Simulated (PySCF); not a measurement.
ClNa, charge +1, doublet, at a GFN2-xTB geometry (such geometries of metal compounds can be far from the true shape) (a state made from the parent by changing its charge; the spin is typed, not shown lowest).

Here is a job for PySCF.
```python
from pyscf import gto, scf, dft

mol = gto.Mole()
mol.atom = '''
    Na   -0.00000000   -0.00000000   -1.71519955
    Cl    0.00000000    0.00000000    1.10983500
'''
mol.basis = '6-311g**'
mol.charge = 1
mol.spin = 1
mol.verbose = 5
mol.build()

mf = dft.UKS(mol)
mf.xc = 'b3lyp'
mf.kernel()
mf.analyze()
```

### Question
Give the <S^2> at the level B3LYP/6-311G** in PySCF.

### Answer
0.752

### Question
What total energy does B3LYP/6-311G** give?

### Answer
-622.2631 Eh

### Question
What nuclear repulsion energy does B3LYP/6-311G** give?

### Answer
35.0283 Eh

### Question
What is the computed number of basis functions (B3LYP/6-311G**)?

### Answer
52

### Question
Predict the HOMO energy from B3LYP/6-311G**.

### Answer
-14.40 eV

These values belong to the state on which the SCF converged, which isn't shown to be the lowest.
